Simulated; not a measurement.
Consider the formal exchange of groups at a C–C bond: `BC(B)CF` + `[ZnH2]` → `F[CH2][ZnH]` + `BCB`.

Program: an electronic-structure code. Geometries: PBE0-D4/def2-TZVP. ΔE: electronic, gas phase. CBS: MP2 limit from def2 TZ/QZ plus the TZ coupled-cluster correction, frozen cores. Functionals use def2-TZVPP. Scalar relativity is left out up to krypton. Each species was taken in one conformer, which may not be the lowest.

| level | ΔE (kcal/mol) |
| --- | --- |
| PBE-D4 | 0.8 |
| ωB97X-V | 2.5 |
| CAM-B3LYP | 1.4 |
| RPA@PBE/def2-TZVPP | 2.4 |

(1) What does CCSD(T)/CBS give? (Best estimate.)

Largest T1 diagnostic among the species: 0.016.

## Answers

(1) The program gave: +1.3 kcal/mol. The listed levels differ from it by -0.5, 1.2, 0.1, 1.1 kcal/mol.

The D4 term adds +1.4 kcal/mol with B3LYP and +0.8 kcal/mol with PBE0; it sums over pairs of atoms, weighted by their polarisabilities, and B3LYP, whose exchange is more repulsive, gets the larger term. From PBE to PBE0 (25 % exact exchange), in def2-TZVPP and without D4, ΔE moves by +1.4 kcal/mol. At CCSD(T), def2-SVP lies +2.9 kcal/mol from the extrapolated value and def2-TZVPP +1.1 kcal/mol.

B3LYP here is the variant with VWN-RPA as its local correlation; programs differ in this.

Wall times of runs on species here (3 to 12 atoms): PBE-D4/def2-TZVPP single point (4 runs), 0.85 to 3.1 s each; CCSD(T)/def2-TZVPP single point (2 runs), 20 s to 2.3 min each. They ran on 2 to 4 threads of various Arm Neoverse and Intel Xeon processors (where recorded). Some hosts were shared, so the times are rough. The program was a development build.
